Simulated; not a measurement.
The numbers below are computed, except where a source is named.
All-electron atom: the mendelevium ion Md2+ in [Rn] 5f12.75 6f0.25 (fractional occupations, a model configuration).

Level of theory: Dirac Kohn-Sham, OLYP, spin-unpolarised, spherical densities, finite nucleus; open shells fill j = l - 1/2 first; Fermi nuclear charge, rms radius 5.89 fm (estimated from 0.836 A^(1/3) + 0.57 fm) (a radial shooting solver on a logarithmic mesh with Libxc functionals).

Energy parts (Ry):
part                        energy
total                  -71642.6127
kinetic                 92864.2764
electron-nucleus      -189609.6043
Hartree                 26268.4225
exchange-correlation    -1165.7073

Orbitals (lengths in bohr, moments of r in powers of bohr; r(max) is where P^2 peaks; r(90%) holds 90 % of the orbital's charge):
| orbital | occ. | eigenvalue (Ry) | r(90%) | <1/r> | <r^2> | r(max) |
|---|---|---|---|---|---|---|
| 1s1/2 | 2 | -10713.72 | 0.0221 | 146.4 | 0.0001990 | 0.006780 |
| 2s1/2 | 2 | -2077.507 | 0.0777 | 37.89 | 0.002882 | 0.04184 |
| 2p1/2 | 2 | -2013.366 | 0.0666 | 37.98 | 0.001934 | 0.02891 |
| 2p3/2 | 4 | -1560.873 | 0.0819 | 25.42 | 0.003088 | 0.03909 |
| 3s1/2 | 2 | -540.4750 | 0.189 | 13.61 | 0.01874 | 0.1188 |
| 3p1/2 | 2 | -510.3512 | 0.181 | 13.55 | 0.01663 | 0.1092 |
| 3p3/2 | 4 | -403.5436 | 0.209 | 10.21 | 0.02263 | 0.1292 |
| 3d3/2 | 4 | -356.1694 | 0.186 | 10.11 | 0.01677 | 0.09851 |
| 3d5/2 | 6 | -335.7861 | 0.194 | 9.512 | 0.01834 | 0.1037 |
| 4s1/2 | 2 | -145.6526 | 0.393 | 5.842 | 0.08526 | 0.2633 |
| 4p1/2 | 2 | -131.5272 | 0.393 | 5.740 | 0.08388 | 0.2582 |
| 4p3/2 | 4 | -102.3767 | 0.447 | 4.595 | 0.1094 | 0.2959 |
| 4d3/2 | 4 | -80.09446 | 0.449 | 4.424 | 0.1061 | 0.2823 |
| 4d5/2 | 6 | -74.94320 | 0.464 | 4.212 | 0.1138 | 0.2926 |
| 4f5/2 | 6 | -45.54871 | 0.455 | 3.977 | 0.1023 | 0.2434 |
| 4f7/2 | 8 | -44.10735 | 0.463 | 3.898 | 0.1058 | 0.2479 |
| 5s1/2 | 2 | -34.48252 | 0.784 | 2.659 | 0.3465 | 0.5342 |
| 5p1/2 | 2 | -28.58849 | 0.813 | 2.549 | 0.3679 | 0.5441 |
| 5p3/2 | 4 | -20.96015 | 0.930 | 2.107 | 0.4807 | 0.6188 |
| 5d3/2 | 4 | -12.33676 | 1.04 | 1.888 | 0.5783 | 0.6532 |
| 5d5/2 | 6 | -11.21190 | 1.08 | 1.801 | 0.6247 | 0.6765 |
| 6s1/2 | 2 | -5.79439 | 1.75 | 1.101 | 1.684 | 1.120 |
| 6p1/2 | 2 | -4.02679 | 1.96 | 0.9796 | 2.086 | 1.210 |
| 6p3/2 | 4 | -2.84836 | 2.37 | 0.7888 | 3.016 | 1.430 |
| 5f5/2 | 6 | -1.76314 | 1.67 | 1.282 | 1.338 | 0.7951 |
| 5f7/2 | 6.75 | -1.60157 | 1.74 | 1.239 | 1.448 | 0.8124 |
| 6f5/2 | 0.25 | -0.37227 | 9.72 | 0.1831 | 47.82 | 5.469 |
| 6f7/2 | 0 | -0.37060 | 9.79 | 0.1826 | 48.57 | 5.524 |

The highest occupied level is 6f5/2 at -5.065 eV. The density falls to 0.001 e/bohr^3 at r = 3.50 bohr. The electron density at the nucleus is 1.329e+07 e/bohr^3.

Run on one thread of a shared host, so times are rough (Intel(R) Xeon(R) Platinum 8488C): 0.23 s of CPU time, 0.25 s wall, 17 iterations on 2299 mesh points.
